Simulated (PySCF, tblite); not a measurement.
Isomers of C4H14OSi3, one GFN2-xTB conformer each. Single-point energies are computed at PBE0/pcSseg-1 (PySCF, gas phase, no added dispersion term), electronic only.

```
                          SMILES  GFN2-xTB relative energy (kcal/mol)
  C[C@H]([SiH2]C=O)[SiH2]C[SiH3]                                 28.9
      C=C[SiH2][Si@H]([SiH3])OCC                                  0.0
CC(=O)[C@H]([SiH3])C[SiH2][SiH3]                                  4.8
```

Conformers: `[CH3:1][C@H:2]([SiH2:3][CH:4]=[O:5])[SiH2:6][CH2:7][SiH3:8]` with C1–C2–Si3–C4 -170°, C2–Si3–C4–O5 25°, C1–C2–Si6–C7 85°, C2–Si6–C7–Si8 -61°; `[CH2:1]=[CH:2][SiH2:3][Si@H:4]([SiH3:5])[O:6][CH2:7][CH3:8]` with C1–C2–Si3–Si4 110°, C2–Si3–Si4–Si5 -56°, Si3–Si4–O6–C7 174°, Si4–O6–C7–C8 70°; `[CH3:1][C:2](=[O:3])[C@H:4]([SiH3:5])[CH2:6][SiH2:7][SiH3:8]` with C1–C2–C4–Si5 -90°, C2–C4–C6–Si7 -68°, C4–C6–Si7–Si8 172°.

Question: What does PBE0/pcSseg-1 give for the same structures?

Answer: 
| SMILES | PBE0/pcSseg-1 E (Eh) | PBE0/pcSseg-1 (kcal/mol) | GFN2-xTB (kcal/mol) | point group |
| --- | --- | --- | --- | --- |
| C=C[SiH2][Si@H]([SiH3])OCC | -1103.83598 | 0.0 | 0.0 | C1 |
| CC(=O)[C@H]([SiH3])C[SiH2][SiH3] | -1103.83423 | 1.1 | 4.8 | C1 |
| C[C@H]([SiH2]C=O)[SiH2]C[SiH3] | -1103.82774 | 5.2 | 28.9 | C1 |

Both levels put the same isomer lowest; measured from each level's own lowest isomer, the values differ by up to 23.7 kcal/mol (C[C@H]([SiH2]C=O)[SiH2]C[SiH3]: 28.9 against 5.2). As drawn, the lowest has an Si–O bond, an Si–Si bond and a C=C bond outside aromatic rings, which the highest lacks; the highest has a C=O bond, which the lowest lacks. Neighbours under 2.5 kcal/mol apart (C=C[SiH2][Si@H]([SiH3])OCC and CC(=O)[C@H]([SiH3])C[SiH2][SiH3]) can change places with a better method, another conformer or zero-point energy.

Question: Which frontier levels, dipoles and rotational constants go with these structures?

Answer: 
| SMILES | HOMO (eV, PBE0/pcSseg-1) | LUMO (eV) | dipole (D) | A, B, C (MHz) |
| --- | --- | --- | --- | --- |
| C=C[SiH2][Si@H]([SiH3])OCC | -7.46 | -0.79 | 0.98 | 1730, 617.5, 492.5 |
| CC(=O)[C@H]([SiH3])C[SiH2][SiH3] | -7.24 | -0.67 | 2.66 | 1886, 545.7, 476.5 |
| C[C@H]([SiH2]C=O)[SiH2]C[SiH3] | -7.05 | -1.58 | 2.00 | 1331, 816.1, 716.1 |

Question: What happens when harmonic zero-point energies from GFN2-xTB frequencies are added?

Answer: 
| SMILES | ZPE (kcal/mol) | electronic (kcal/mol) | with ZPE (kcal/mol) |
| --- | --- | --- | --- |
| C=C[SiH2][Si@H]([SiH3])OCC | 99.8 | 0.0 | 1.5 |
| CC(=O)[C@H]([SiH3])C[SiH2][SiH3] | 97.2 | 1.1 | 0.0 |
| C[C@H]([SiH2]C=O)[SiH2]C[SiH3] | 98.2 | 5.2 | 5.0 |

The zero-point energies span 2.6 kcal/mol. CC(=O)[C@H]([SiH3])C[SiH2][SiH3] becomes the lowest.

Wall times with 22 atoms in the input: PBE0/pcSseg-1 NMR shielding in PySCF (3 runs), 1.9 to 2 min each. They ran on one thread of Arm Neoverse N1. The hosts were shared with other jobs.
